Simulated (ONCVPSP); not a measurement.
**Pseudopotential generation for osmium (Os): ONCV, LDA (Perdew-Zunger), fully relativistic.**

The input file (ONCVPSP 4.0.1):

```
# ATOM AND REFERENCE CONFIGURATION
# atsym  z   nc   nv     iexc    psfile
  Os 76.00   12    2        3      upf
#
#   n    l    f
    1    0    2.00
    2    0    2.00
    2    1    6.00
    3    0    2.00
    3    1    6.00
    3    2   10.00
    4    0    2.00
    4    1    6.00
    4    2   10.00
    4    3   14.00
    5    0    2.00
    5    1    6.00
    5    2    6.00
    6    0    2.00
#
# PSEUDOPOTENTIAL AND OPTIMIZATION
# lmax
    2
#
#   l,   rc,      ep,       ncon, nbas, qcut
    0    2.40    0.00    4    8    2.50
    1    1.95    0.19    4    8    3.40
    2    2.20    0.00    4    8    7.10
#
# LOCAL POTENTIAL
# lloc, lpopt,  rc(5),   dvloc0
    4    5    1.50    0.00
#
# VANDERBILT-KLEINMAN-BYLANDER PROJECTORs
# l, nproj, debl
    0    2    2.80
    1    1    1.10
    2    2    0.60
#
# MODEL CORE CHARGE
# icmod, fcfact, rcfact
    0    0.00    0.00
#
# LOG DERIVATIVE ANALYSIS
# epsh1, epsh2, depsh
   -2.00    5.00    0.02
#
# OUTPUT GRID
# rlmax, drl
    6.00    0.01
#
# TEST CONFIGURATIONS
# ncnf
    4
# nvcnf
#   n    l    f
    2
    5    2    6.00
    6    0    1.00
#
    2
    5    2    6.00
    6    0    0.00
#
    2
    5    2    5.00
    6    0    0.00
#
    2
    5    2    6.50
    6    0    1.50
#
```

Command:

```bash
oncvpspr.x < Os.dat > Os.out
```

Resulting log (shortened: citation, most of the input echo, consistency checks and plot data are left out):

```
[... start of the log left out ...]

    Energy error per electron        Cutoff
         Ha          eV             Ha
         0.01000     0.27211        2.37
         0.00100     0.02721        6.36
         0.00010     0.00272       24.89
         0.00001     0.00027       30.18

Calculating optimized projector #   2

 for l=   0

    Fraction of norm inside rc  0.148350
    Optimizing pswf for qcut=   2.49 a_B^-1,  ecut=   3.11 Ha
    Residual kinetic energy error=  3.09D-01 Ha

    Energy error per electron        Cutoff
         Ha          eV             Ha
         0.01000     0.27211        9.64
         0.00100     0.02721       31.29
         0.00010     0.00272       38.21
         0.00001     0.00027       42.41

   Wellstate for l =  1  n =  6 kap= -2
     eigenvalue =   0.1900
     asymptotic potential =   0.6900
     half-point radius =  3.7396

Calculating optimized projector #   1

 for l=   1

    Fraction of norm inside rc  0.107650
    Optimizing pswf for qcut=   3.40 a_B^-1,  ecut=   5.78 Ha

optimize: ERROR ps0norm > uunorm, code will stop
```

The run stopped because the continuity conditions at rc already need more norm inside rc than the all-electron wave has, so norm conservation cannot be met.

The run took about 0.73 s on one core of a shared server CPU.
